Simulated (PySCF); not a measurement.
**A survey of 17O NMR shifts**

A single conformation, in vacuum, averaged over atoms made equivalent by symmetry, fast rotation or ring inversion, relativity neglected. Shielding tensors at PBE0/pcSseg-1 (GIAO); geometry from GFN2-xTB; PySCF 2.14.

Shieldings were converted by a linear fit to measured shifts: 17O: δ = 266.70 − 0.911σ (rms 10.7 ppm, 155 shifts, 12.2 ppm with the 3 outliers that the fit left out vs liquid water, solution or neat liquid). A few per cent of atoms miss by over 2 rms, more outside the fitted compound classes.

**Question.** Give the 17O shifts of `C[SiH2]CS[SiH2]O`, `C=C[SiH2][Si@H]([SiH3])OCC`, `FC[C@@](F)(Cl)[C@H]1CO1`, `FC(F)(Cl)C1COC1`, `CS[Si]([SiH3])([SiH3])C(C)=O`, `CC[C@@H]1[SiH2]C(=O)COC1=O`.

**Answer.** 
| compound | environment | δ (ppm) |
| --- | --- | --- |
| C[SiH2]CS[SiH2]O | oxygen bonded to Si, H | -23.5 |
| C=C[SiH2][Si@H]([SiH3])OCC | oxygen bonded to C, Si | -26.8 |
| FC[C@@](F)(Cl)[C@H]1CO1 | ether oxygen | -6.6 |
| FC(F)(Cl)C1COC1 | ether oxygen | -41.1 |
| CS[Si]([SiH3])([SiH3])C(C)=O | carbonyl oxygen | 733.5 |
| [CH3:1][CH2:2][C@@H:3]1[SiH2:4][C:5](=[O:6])[CH2:7][O:8][C:9]1=[O:10] | O6: carbonyl oxygen | 752.8 |
| [CH3:1][CH2:2][C@@H:3]1[SiH2:4][C:5](=[O:6])[CH2:7][O:8][C:9]1=[O:10] | O10: ester carbonyl oxygen | 378.1 |
| [CH3:1][CH2:2][C@@H:3]1[SiH2:4][C:5](=[O:6])[CH2:7][O:8][C:9]1=[O:10] | O8: ester alkoxy oxygen | 149.0 |

Cost: 6 timed runs behind this (PBE0/pcSseg-1 NMR shielding; inputs of 13 to 22 atoms) needed 25 s to 1.9 min of wall time each (median 46 s), on one thread of various Arm Neoverse processors. The hosts were shared with other jobs.
